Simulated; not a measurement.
Consider the substitution at a C–In bond: `C[C](=N)[InH2]` + NH₃ → `CC(=N)N` + `[InH3]`.

Program: an electronic-structure code. Geometries: PBE0-D4/def2-TZVP. ΔE: electronic, gas phase. CCSD(T)/CBS adds triple-zeta CCSD(T) − MP2 to the extrapolated MP2 energy (def2 sets, frozen cores). This one scheme is used for every species. DFT in def2-TZVPP. Elements past krypton have def2 core potentials. For In outer-core shells are correlated without core-valence functions, which leaves a few kJ/mol of doubt a bond. Each species was taken in one conformer, which may not be the lowest. Close contacts that the SMILES don't draw, and that count in the energies: In···N 2.55 Å in `C[C](=N)[InH2]`.

`C[C](=N)[InH2]`:

Cartesian coordinates in Å:
```
C -1.203 -0.933 0.195
C 0.015 -0.144 -0.124
N 0.881 -0.432 -1.012
In 1.081 1.645 0.455
H -2.096 -0.316 0.061
H -1.189 -1.239 1.245
H -1.285 -1.825 -0.438
H 0.693 -1.293 -1.541
H 0.761 3.072 -0.449
H 2.342 1.465 1.609
```

NH₃:

Z-matrix (Å, degrees):
```
N
H 1 1.013
H 1 1.013 2 107.1
H 1 1.013 2 107.1 3 -114.5
```

`CC(=N)N`:

Z-matrix (Å, degrees):
```
C
C 1 1.498
H 1 1.087 2 109.2
H 1 1.094 2 110.7 3 120.2
H 1 1.093 2 110.6 3 -120.5
N 2 1.273 1 119.7 3 -0.3
N 2 1.377 1 114.1 3 177.2
H 6 1.020 2 111.5 1 179.7
H 7 1.005 2 118.2 1 20.9
H 7 1.006 2 117.7 1 166.3
```

`[InH3]`:

Z-matrix (Å, degrees):
```
In
H 1 1.724
H 1 1.724 2 120.0
H 1 1.724 2 120.0 3 -180.0
```

CCSD(T)/CBS gives -2.8 kJ/mol.

Task: Another level gave -35.9 kJ/mol. Which?
A. B97M-V/def2-TZVPP
B. PBE-D4/def2-TZVPP
C. SCS-MP2/def2-TZVPP
D. HF/def2-TZVPP

Result: D. HF/def2-TZVPP -35.9, PBE-D4 -19.4, SCS-MP2/def2-TZVPP -8.9, B97M-V -27.6 kJ/mol.

Largest T1 diagnostic among the species: 0.015.

Leaving LDA and LC-ωPBE aside and taking each functional with its dispersion term where it has one, the values, not all of them listed here, spread over 11.5 kJ/mol, from B97M-V to BLYP-D4. LDA lies −13.1 kJ/mol from PBE without D4. From BLYP to BHLYP (50 % exact exchange), in def2-TZVPP and without D4, ΔE moves by −12.1 kJ/mol. In def2-TZVPP, CCSD(T) changes the Hartree–Fock value by +27.6 kJ/mol (the triples alone add +3.9 kJ/mol) and MP2 changes it by +29.8 kJ/mol.

CCSD(T)/CBS has its own doubt, a few kJ/mol and more with outer-core shells, so smaller differences from it don't rank the levels.

Wall-clock times of runs on species here (4 to 10 atoms): BLYP-D4/def2-TZVPP single point (4 runs), 0.46 to 3.1 s each; PBE-D4/def2-TZVPP single point (4 runs), 1.1 to 3.5 s each; LC-wPBE/def2-TZVPP single point (3 runs), 0.75 to 3.7 s each; B97M-V/def2-TZVPP single point (4 runs), 1.2 to 13 s each; CCSD(T)/def2-TZVPP single point (4 runs), 1.6 s to 3.2 min each; PBE0-D4/def2-TZVP vibrational analysis (4 runs), 7.5 s to 3.3 min each. They ran on 2 to 4 threads of various AMD EPYC and Arm Neoverse processors (where recorded). Some hosts were shared, so the times are rough. The program was a development build.
